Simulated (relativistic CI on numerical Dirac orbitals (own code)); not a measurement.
Charge states of mendelevium

These numbers are calculated, not measured: Dirac-Coulomb-Breit CI, orbitals from a KLI potential per configuration, QED by a radiative potential, valence Slater integrals scaled by 0.9 (own radial code, finite nucleus).

Each species is treated in one configuration, given outside its closed core. Radial values are for the open shell of highest l, unscaled and averaged over j; ζ includes the Breit term. Labels give the leading LS character, summed over repeated terms.

```tsv
Ion	Configuration	Its lowest level	LS weight (%)	ζ (cm⁻¹)	⟨r⟩ (bohr)	⟨r²⟩ (bohr²)	Next level	E (cm⁻¹)
Md⁷⁵⁺	3d8	3F_4	83	959700	0.1175	0.01602	J = 2 (mixed)	109360
Md⁷⁶⁺	3d7	4F_9/2	51	972500	0.1169	0.01584	J = 3/2 (mixed)	161370
Md⁷⁷⁺	3d6	J = 4 (mixed)	43	985400	0.1163	0.01566	J = 2 (mixed)	105630
Md⁷⁸⁺	3d5	J = 5/2 (mixed)	29	998500	0.1156	0.01549	J = 5/2 (mixed)	2.3405e+06
Md⁷⁹⁺	3d4	3P_0	62	1.012e+06	0.115	0.01532	5D_1	2.4209e+06
Md⁸⁰⁺	3d3	J = 3/2 (mixed)	44	1.025e+06	0.1144	0.01515	4F_5/2	2.4561e+06
Md⁸¹⁺	3d2	3F_2	69	1.039e+06	0.1138	0.01499	3P_0	283630
Md⁸²⁺	3d	2D_3/2	100	1.052e+06	0.1133	0.01483	2D_5/2	2.636e+06
Md⁸³⁺	3s2.3p6	1S_0	100					
Md⁸⁴⁺	3s2.3p5	2P°_3/2	100	8.936e+06	0.1232	0.01777	2P°_1/2	1.3405e+07
Md⁸⁵⁺	3s2.3p4	3P_2	67	9.009e+06	0.1228	0.01764	1S_0	231770
Md⁸⁶⁺	3s2.3p3	J = 3/2 (mixed)	50	9.081e+06	0.1223	0.01751	4S°_3/2	1.3443e+07
Md⁸⁷⁺	3s2.3p2	3P_0	67	9.154e+06	0.1219	0.01739	3P_1	1.3567e+07
Md⁸⁸⁺	3s2.3p	2P°_1/2	100	9.227e+06	0.1214	0.01726	2P°_3/2	1.3841e+07
Md⁸⁹⁺	3s2	1S_0	100					
Md⁹⁰⁺	3s	2S_1/2	100		0.1185	0.01619		
Md⁹¹⁺	2s2.2p6	1S_0	100					
Md⁹²⁺	2s2.2p5	2P°_3/2	100	3.381e+07	0.04539	0.002568	2P°_1/2	5.0696e+07
Md⁹³⁺	2s2.2p4	3P_2	67	3.417e+07	0.04516	0.002542	1S_0	755370
Md⁹⁴⁺	2s2.2p3	J = 3/2 (mixed)	50	3.453e+07	0.04494	0.002516	4S°_3/2	5.1194e+07
Md⁹⁵⁺	2s2.2p2	3P_0	67	3.489e+07	0.04472	0.002491	3P_1	5.1679e+07
Md⁹⁶⁺	2s2.2p	2P°_1/2	100	3.526e+07	0.04451	0.002466	2P°_3/2	5.2863e+07
Md⁹⁷⁺	2s2	1S_0	100					
Md⁹⁸⁺	2s	2S_1/2	100		0.04686	0.002668
```

Cost: 24 timed runs behind this needed 0.04 to 0.07 s of wall time each (median 0.05 s), on one thread (processor not recorded).
